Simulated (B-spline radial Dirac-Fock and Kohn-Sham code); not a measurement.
The computed values come from a B-spline atomic structure program: Dirac-Fock energy differences between relaxed states, corrected for Breit and QED terms. The model has no electron correlation.

Question: An atom or ion in its tabulated ground configuration has these computed binding energies (the last is its least bound level). Which is it?

```csv
level,binding energy (eV)
M3,2355.9
N1,672.7
N4,331.0
O1,150.3
O2,115.8
N6,103.8
"O4,5",62.99
```

Answer: W⁵⁺: Z = 74 with 69 electrons, [Xe] 4f14 5d1.

Question: Identify the element and charge state from the binding energies below (tabulated ground configuration; the least bound level is included).

```
level  binding energy (eV)
    K              46917.3
   L3               6803.8
   M1               1820.2
   M2               1635.8
   N1                443.7
   N5                216.4
 N6,7                82.50
```

Answer: Sm⁵⁺: Z = 62 with 57 electrons, [Xe] 4f3. The hydrogen-like estimate √(E/Ry) = 58.7 for the K level lies 3.3 below Z (screening lowers it, relativity raises it); the outermost level, at 82.50 eV, fixes the charge.

Question: Identify the element and charge state from the binding energies below (tabulated ground configuration; the least bound level is included).

```tsv
level	binding energy (eV)
2s	31412.2
2p3/2	24994.3
3s	11342.7
3p1/2	10941.8
3p3/2	9575.9
3d3/2	8994.4
4s	5595.9
```

Answer: Es⁶⁹⁺: Z = 99 with 30 electrons, [Ar] 3d10 4s2.

Question: An atom or ion in its tabulated ground configuration has these computed binding energies (the last is its least bound level). Which is it?

| level | binding energy (eV) |
| --- | --- |
| 1s | 143659.0 |
| 2s | 29298.9 |
| 2p1/2 | 28360.5 |
| 3s | 8886.4 |
| 3d3/2 | 6430.1 |
| 4d5/2 | 2547.8 |
| 4f | 2145.5 |

Answer: Fm⁴³⁺: Z = 100 with 57 electrons, [Kr] 4d10 4f11. The hydrogen-like estimate √(E/Ry) = 102.8 for the K level lies 2.8 above Z (screening lowers it, relativity raises it); the outermost level, at 2145.5 eV, fixes the charge.

Question: Identify the element and charge state from the binding energies below (tabulated ground configuration; the least bound level is included).

```tsv
level	binding energy (eV)
1s	62985.8
3s	3971.7
3p3/2	3518.0
3d3/2	3152.8
3d5/2	3103.0
4s	1830.2
4p	1692.1
```

Answer: Yb³⁷⁺: Z = 70 with 33 electrons, [Ar] 3d10 4s2 4p3. The hydrogen-like estimate √(E/Ry) = 68.0 for the K level lies 2.0 below Z (screening lowers it, relativity raises it); the outermost level, at 1692.1 eV, fixes the charge.
